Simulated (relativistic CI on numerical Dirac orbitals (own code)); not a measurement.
# Calculated levels, Mt⁴³⁺

Method of calculation: Dirac-Coulomb-Breit CI, orbitals from a KLI potential per configuration, model QED (radiative potential, 1s self-energy scaled to tabulated hydrogen-like ionisation energies), unscaled Slater integrals (own radial code, finite nucleus).

CI space (outside the closed core [Kr] 4d10): 4f14.5s2.5p4, 4f14.5s.5p5, 4f14.5s2.5p3.5d, 4f14.5p6, 4f14.5s2.5p3.5f, 4f14.5s.5p4.5d, 4f14.5s2.5p3.5g, 4f14.5s.5p4.5f, 4f14.5s2.5p2.5d.5f, 4f14.5s.5p4.5g, 4f14.5s2.5p3.6s, 4f13.5s2.5p5, 4f14.5p5.5d, 4f14.5s.5p3.5d2, 4f14.5s2.5p3.6p, 4f14.5p5.5f, 4f14.5s2.5p2.5f.6s, 4f14.5p5.6s, 4f14.5s.5p3.5d.6s, 4f14.5s2.5p3.6d, 4f14.5s.5p4.6s, 4f13.5s2.5p4.5d, 4f14.5s2.5p2.5d2, 4f14.5s2.5p.5d3, 4f14.5s2.5p.5d2.5f, 4f14.5s.5p2.5d3, 4f14.5s2.5p.5d2.5g, 4f14.5s.5p2.5d2.5f, 4f14.5p4.5d2, 4f14.5p3.5d3, 4f14.5p3.5d2.5f, 4f14.5p3.5d2.5g, 4f14.5s2.5p2.6s2, 4f14.5s2.5p.5d.6s2, 4f14.5s2.5p.5f.6s2, 4f14.5s.5p2.5d.6s2, 4f14.5s2.5p.5g.6s2, 4f14.5s.5p2.5f.6s2. Double excitations out of closed p, d and f shells are left out; levels of such configurations are missing from the list, as are those of other unlisted configurations, and high levels can miss mixing partners. These lack a partner that the ground configuration has and come out too high: 4f13.5s2.5p4.5d, 4f14.5s.5p4.5g, 4f14.5s2.5p3.6s, 4f14.5s2.5p3.6p, 4f14.5s2.5p3.6d.

The lowest level is 4f14.5s2.5p4 3P_2, with 68 % of that term; Hund's rules for 4f14.5s2.5p4 give 3P with J = 2, in agreement.

| No. | Configuration | Term | J | E (Ry) | % | Next component (%) | Landé g | jj configuration (%) |
| --- | --- | --- | --- | --- | --- | --- | --- | --- |
| 1 | 4f14.5s2.5p4 | 3P | 2 | 0.0000 | 68 | 32 1D | 1.334 | 5p3/2^2 (100) |
| 2 | 4f14.5s2.5p4 | 1S | 0 | 0.5785 | 65 | 35 3P |  | 5p3/2^2 (99) |
| 3 | 4f14.5s2.5p3.5d | 3D° | 2 | 11.5603 | 32 | 30 3F° | 1.047 | 5p3/2 5d3/2 (99) |
| 4 | 4f14.5s2.5p3.5d | 3P° | 0 | 11.7298 | 64 | 25 5D° |  | 5p3/2 5d3/2 (99) |
| 5 | 4f14.5s2.5p3.5d | 3D° | 1 | 11.8066 | 34 | 28 3P° | 1.105 | 5p3/2 5d3/2 (99) |
| 6 | 4f14.5s2.5p3.5d | 3F° | 3 | 11.8160 | 28 | 21 3G° | 1.088 | 5p3/2 5d3/2 (98) |
| 7 | 4f14.5s2.5p3.5d | 3F° | 4 | 14.3584 | 51 | 24 5D° | 1.252 | 5p3/2 5d5/2 (100) |
| 8 | 4f14.5s2.5p3.5d | 3D° | 2 | 14.6693 | 34 | 29 3P° | 1.235 | 5p3/2 5d5/2 (98) |
| 9 | 4f14.5s2.5p3.5d | 3D° | 3 | 15.3477 | 45 | 20 1F° | 1.212 | 5p3/2 5d5/2 (97) |
| 10 | 4f14.5s2.5p3.5d | 3D° | 1 | 15.5669 | 34 | 29 3P° | 1.059 | 5p3/2 5d5/2 (99) |
| 11 | 4f14.5s2.5p4 | 3P | 1 | 15.9878 | 99 |  | 1.497 | 5p1/2 5p3/2^3 (99) |
| 12 | 4f14.5s2.5p4 | 1D | 2 | 16.2462 | 67 | 32 3P | 1.156 | 5p1/2 5p3/2^3 (99) |
| 13 | 4f14.5s2.5p2.5d2 | 3F | 2 | 23.4214 | 40 | 22 5G | 0.772 | 5p1/2^2 5d3/2^2 (99) |
| 14 | 4f14.5s.5p5 | 3P° | 2 | 23.9795 | 94 | 3 4f14.5s2.5p3.5d 3P° | 1.489 | 5s 5p3/2^3 (94) |
| 15 | 4f14.5s2.5p2.5d2 | 3P | 0 | 24.0308 | 59 | 26 5D |  | 5p1/2^2 5d3/2^2 (99) |
| 16 | 4f14.5s.5p5 | 1P° | 1 | 24.7979 | 56 | 34 3P° | 1.174 | 5s 5p3/2^3 (90) |
| 17 | 4f14.5s2.5p2.5d2 | 3F | 3 | 26.4975 | 32 | 20 5G | 1.079 | 5p1/2^2 5d3/2 5d5/2 (97) |
| 18 | 4f14.5s2.5p2.5d2 | 1G | 4 | 26.7169 | 25 | 21 3F | 1.049 | 5p1/2^2 5d3/2 5d5/2 (92) |
| 19 | 4f14.5s2.5p2.5d2 | 3P | 2 | 26.7515 | 22 | 19 3F | 1.162 | 5p1/2^2 5d3/2 5d5/2 (97) |
| 20 | 4f14.5s2.5p2.5d2 | 3P | 1 | 26.8890 | 37 | 32 5D | 1.509 | 5p1/2^2 5d3/2 5d5/2 (99) |
| 21 | 4f14.5s2.5p3.5d | 3F° | 2 | 27.2578 | 44 | 29 5D° | 1.036 | 5p1/2 5p3/2^2 5d3/2 (98) |
| 22 | 4f14.5s2.5p3.5d | 5D° | 1 | 27.2619 | 44 | 43 3D° | 1.015 | 5p1/2 5p3/2^2 5d3/2 (98) |
| 23 | 4f14.5s2.5p3.5d | 5D° | 0 | 27.3217 | 54 | 25 1S° |  | 5p1/2 5p3/2^2 5d3/2 (98) |
| 24 | 4f14.5s2.5p3.5d | 3G° | 3 | 27.5003 | 34 | 28 3F° | 1.076 | 5p1/2 5p3/2^2 5d3/2 (98) |
| 25 | 4f14.5s2.5p3.5d | 3G° | 4 | 27.7259 | 50 | 37 1G° | 1.050 | 5p1/2 5p3/2^2 5d3/2 (99) |
| 26 | 4f14.5s2.5p3.5d | 3F° | 2 | 28.1034 | 66 | 22 1D° | 0.814 | 5p1/2 5p3/2^2 5d3/2 (98) |
| 27 | 4f14.5s2.5p3.5d | 3D° | 3 | 28.5506 | 38 | 24 1F° | 1.179 | 5p1/2 5p3/2^2 5d3/2 (98) |
| 28 | 4f14.5s2.5p3.5d | 3P° | 2 | 28.6115 | 32 | 31 3D° | 1.249 | 5p1/2 5p3/2^2 5d3/2 (95) |
| 29 | 4f14.5s2.5p3.5d | 3P° | 1 | 28.6827 | 39 | 35 3S° | 1.523 | 5p1/2 5p3/2^2 5d3/2 (93) |
| 30 | 4f14.5s2.5p3.5f | 3F | 3 | 29.1569 | 32 | 32 3G | 0.978 | 5p3/2 5f5/2 (95) |
| 31 | 4f14.5s2.5p3.5d | 3D° | 1 | 29.1738 | 46 | 34 1P° | 0.857 | 5p1/2 5p3/2^2 5d3/2 (96) |
| 32 | 4f14.5s2.5p3.5f | 3F | 2 | 29.3507 | 38 | 19 3D | 0.939 | 5p3/2 5f5/2 (89) |
| 33 | 4f14.5s2.5p2.5d2 | 3F | 4 | 29.4233 | 25 | 13 4f14.5s2.5p3.5f 3F | 1.191 | 5p1/2^2 5d5/2^2 (71) |
| 34 | 4f14.5s2.5p3.5f | 3D | 1 | 29.4796 | 58 | 24 5F | 0.483 | 5p3/2 5f5/2 (98) |
| 35 | 4f14.5s2.5p3.5f | 3G | 4 | 29.5790 | 28 | 21 3F | 1.105 | 5p3/2 5f5/2 (76) |
| 36 | 4f14.5s2.5p2.5d2 | 3P | 2 | 29.9459 | 16 | 13 3D | 1.192 | 5p1/2^2 5d5/2^2 (71) |
| 37 | 4f14.5s2.5p3.5d | 3D° | 3 | 29.9786 | 54 | 25 5D° | 1.314 | 5p1/2 5p3/2^2 5d5/2 (99) |
| 38 | 4f14.5s2.5p3.5d | 5D° | 4 | 29.9840 | 53 | 21 3G° | 1.305 | 5p1/2 5p3/2^2 5d5/2 (99) |
| 39 | 4f14.5s2.5p3.5f | 3G | 5 | 30.0936 | 51 | 24 5F | 1.201 | 5p3/2 5f7/2 (99) |
| 40 | 4f14.5s2.5p3.5f | 3F | 3 | 30.1688 | 33 | 32 3D | 1.159 | 5p3/2 5f7/2 (97) |
| 41 | 4f14.5s2.5p3.5d | 3F° | 4 | 30.3247 | 71 | 27 1G° | 1.181 | 5p1/2 5p3/2^2 5d5/2 (99) |
| 42 | 4f14.5s2.5p3.5d | 3G° | 5 | 30.4129 | 99 |  | 1.196 | 5p1/2 5p3/2^2 5d5/2 (99) |
| 43 | 4f14.5s2.5p3.5d | 3D° | 1 | 30.5156 | 44 | 27 1P° | 0.913 | 5p1/2 5p3/2^2 5d5/2 (97) |
| 44 | 4f14.5s2.5p3.5d | 1S° | 0 | 30.5615 | 53 | 45 3P° |  | 5p1/2 5p3/2^2 5d5/2 (98) |
| 45 | 4f14.5s2.5p2.5d2 | 3P | 0 | 30.6867 | 62 | 22 1S |  | 5p1/2^2 5d5/2^2 (98) |
| 46 | 4f14.5s2.5p3.5f | 3F | 2 | 30.9316 | 24 | 24 1D | 1.029 | 5p3/2 5f7/2 (78) |
| 47 | 4f14.5s2.5p3.5d | 3D° | 2 | 30.9500 | 42 | 42 3P° | 1.289 | 5p1/2 5p3/2^2 5d5/2 (99) |
| 48 | 4f14.5s2.5p3.5f | 3F | 4 | 30.9895 | 30 | 19 1G | 1.114 | 5p3/2 5f7/2 (55) |
| 49 | 4f14.5s2.5p3.5d | 1F° | 3 | 31.1347 | 37 | 33 3F° | 1.119 | 5p1/2 5p3/2^2 5d5/2 (99) |
| 50 | 4f14.5s2.5p3.5d | 3D° | 2 | 31.4577 | 43 | 25 1D° | 1.093 | 5p1/2 5p3/2^2 5d5/2 (97) |
| 51 | 4f14.5s2.5p3.5d | 3S° | 1 | 31.5086 | 39 | 29 1P° | 1.342 | 5p1/2 5p3/2^2 5d5/2 (96) |
| 52 | 4f14.5s2.5p3.5d | 1F° | 3 | 31.7889 | 47 | 26 3D° | 1.099 | 5p1/2 5p3/2^2 5d5/2 (96) |
| 53 | 4f14.5s2.5p3.5d | 3P° | 2 | 31.8548 | 45 | 33 1D° | 1.263 | 5p1/2 5p3/2^2 5d5/2 (95) |
| 54 | 4f14.5s2.5p4 | 3P | 0 | 32.4569 | 64 | 34 1S |  | 5p3/2^4 (99) |
| 55 | 4f14.5s.5p4.5d | 5D | 2 | 35.0504 | 34 | 24 3D | 1.417 | 5s 5p3/2^2 5d3/2 (95) |
| 56 | 4f14.5s.5p4.5d | 5P | 1 | 35.1749 | 38 | 21 5D | 1.749 | 5s 5p3/2^2 5d3/2 (96) |
| 57 | 4f14.5s.5p4.5d | 5D | 3 | 35.3253 | 35 | 19 3D | 1.323 | 5s 5p3/2^2 5d3/2 (93) |
| 58 | 4f14.5s.5p4.5d | 3F | 4 | 35.5942 | 37 | 27 5F | 1.230 | 5s 5p3/2^2 5d3/2 (95) |
| 59 | 4f14.5s.5p4.5d | 3D | 1 | 36.0512 | 62 | 11 5P | 0.886 | 5s 5p3/2^2 5d3/2 (93) |
| 60 | 4f14.5s.5p4.5d | 3P | 0 | 36.3554 | 71 | 17 5D |  | 5s 5p3/2^2 5d3/2 (86) |
| 61 | 4f14.5s.5p4.5d | 3D | 2 | 36.4806 | 45 | 23 1D | 1.125 | 5s 5p3/2^2 5d3/2 (93) |
| 62 | 4f14.5s2.5p3.6s | 3P° | 2 | 36.5104 | 49 | 24 5S° | 1.507 | 5p3/2 6s (100) |
| 63 | 4f14.5s.5p4.5d | 3G | 3 | 36.5794 | 29 | 28 3F | 0.994 | 5s 5p3/2^2 5d3/2 (93) |
| 64 | 4f14.5s.5p4.5d | 3D | 2 | 36.6015 | 29 | 29 3F | 1.029 | 5s 5p3/2^2 5d3/2 (92) |
| 65 | 4f14.5s.5p4.5d | 3D | 1 | 36.6080 | 41 | 20 3P | 0.740 | 5s 5p3/2^2 5d3/2 (93) |
| 66 | 4f14.5s2.5p3.6s | 1P° | 1 | 36.6708 | 32 | 28 3D° | 1.171 | 5p3/2 6s (100) |
| 67 | 4f14.5s.5p4.5d | 5F | 5 | 37.7967 | 67 | 30 3G | 1.331 | 5s 5p3/2^2 5d5/2 (97) |
| 68 | 4f14.5s.5p4.5d | 3F | 4 | 37.8772 | 47 | 38 5D | 1.331 | 5s 5p3/2^2 5d5/2 (95) |
| 69 | 4f14.5s.5p4.5d | 3P | 0 | 38.5655 | 65 | 26 1S |  | 5s 5p3/2^2 5d5/2 (87) |
| 70 | 4f14.5s.5p4.5d | 3P | 1 | 38.6742 | 43 | 17 3S | 1.568 | 5s 5p3/2^2 5d5/2 (95) |

Energies count from the lowest computed level; ° marks odd parity. Filled j subshells are mostly left out of the jj labels.

The mean weight of the leading LS term, summed over parents, in these 70 levels is 46 %, and that of the leading jj configuration (from the same eigenvectors) 95 %, so jj coupling describes them better and the LS labels are nominal.

At this charge energies of transitions that change n are usually good to better than 1 %, and those within a shell (Δn = 0) to a few per cent.

LS names give the leading component of a level, which can be under half, so a name can repeat, a term be missing and a line seem to break the LS rules.

Timing: the run behind this needed 12 s (wall time) on one thread of Intel Xeon 6975P-C (Granite Rapids). The host was shared with other jobs.
